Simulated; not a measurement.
The gold ion Au6+, configuration [Xe] 4f14 5d4 6p1 (not the ground configuration).

All-electron calculation, non-relativistic Kohn-Sham, PBE, spin-polarised, spherical densities, point nucleus; open shells are filled with parallel spins first (spin-orbit coupling, left out, can overturn this in heavy ions); relativity is left out, which matters for an element this heavy. Program: a radial shooting solver on a logarithmic mesh with Libxc functionals.

Energy parts (eV):
part                       energy
total                  -485957.37
kinetic                 485845.31
electron-nucleus      -1150536.53
Hartree                 187943.61
exchange-correlation     -9209.75

Orbitals (lengths in bohr, moments of r in powers of bohr; <r^-3> diverges for s and p1/2; r(max) is where P^2 peaks):
\begin{tabular}{lrrrrrr}
orbital & occ. & eigenvalue (eV) & <r> & r(max) & <1/r> & <r^-3> \\ \hline
1s up & 1 & -73170.45 & 0.01916 & 0.01272 & 78.45 & - \\
1s down & 1 & -73170.42 & 0.01916 & 0.01272 & 78.45 & - \\
2s up & 1 & -12292.21 & 0.08072 & 0.06913 & 18.46 & - \\
2s down & 1 & -12291.72 & 0.08072 & 0.06913 & 18.46 & - \\
2p up & 3 & -11821.38 & 0.06821 & 0.05362 & 18.50 & 17440 \\
2p down & 3 & -11821.00 & 0.06821 & 0.05362 & 18.50 & 17440 \\
3s up & 1 & -2950.878 & 0.2037 & 0.1889 & 7.153 & - \\
3s down & 1 & -2950.673 & 0.2037 & 0.1889 & 7.154 & - \\
3p up & 3 & -2728.994 & 0.1941 & 0.1777 & 7.108 & 3797 \\
3p down & 3 & -2728.781 & 0.1941 & 0.1777 & 7.108 & 3798 \\
3d up & 5 & -2315.218 & 0.1695 & 0.1396 & 7.040 & 676.7 \\
3d down & 5 & -2314.879 & 0.1695 & 0.1396 & 7.040 & 676.7 \\
4s up & 1 & -698.3754 & 0.4485 & 0.4213 & 3.128 & - \\
4s down & 1 & -697.9848 & 0.4485 & 0.4213 & 3.127 & - \\
4p up & 3 & -602.6457 & 0.4526 & 0.4205 & 3.040 & 896.0 \\
4p down & 3 & -602.2242 & 0.4525 & 0.4205 & 3.040 & 895.6 \\
4d up & 5 & -426.6974 & 0.4606 & 0.4131 & 2.857 & 141.0 \\
4d down & 5 & -426.1837 & 0.4603 & 0.4131 & 2.858 & 141.1 \\
4f up & 7 & -190.8739 & 0.4850 & 0.3699 & 2.514 & 30.68 \\
4f down & 7 & -190.1921 & 0.4832 & 0.3699 & 2.519 & 30.80 \\
5s up & 1 & -178.0743 & 0.9996 & 0.9279 & 1.327 & - \\
5s down & 1 & -174.4459 & 0.9948 & 0.9236 & 1.336 & - \\
5p up & 3 & -146.4888 & 1.067 & 0.9777 & 1.232 & 165.5 \\
5p down & 3 & -142.6222 & 1.063 & 0.9726 & 1.240 & 168.7 \\
5d up & 4 & -94.5937 & 1.266 & 1.121 & 1.020 & 19.46 \\
5d down & 0 & -90.4288 & 1.266 & 1.115 & 1.023 & 19.69 \\
6p up & 1 & -57.5398 & 2.286 & 2.176 & 0.5661 & 38.84 \\
6p down & 0 & -54.4357 & 2.290 & 2.177 & 0.5642 & 38.48 \\
\end{tabular}

The highest occupied level is 6p up at -57.540 eV. The configuration is held as typed, so some empty levels lie below it. Summed over all electrons, <r^2> = 31.88 bohr^2, which gives a Langevin (diamagnetic) susceptibility term of -25.3 x 10^-6 cm^3/mol. The spin density at the nucleus is -4.089 e/bohr^3 (1s -0.141, 2s -0.419, 3s -0.307, 4s 0.474, 5s -3.695).

The calculation behind this took 0.22 s (wall time) on one thread (processor not recorded).
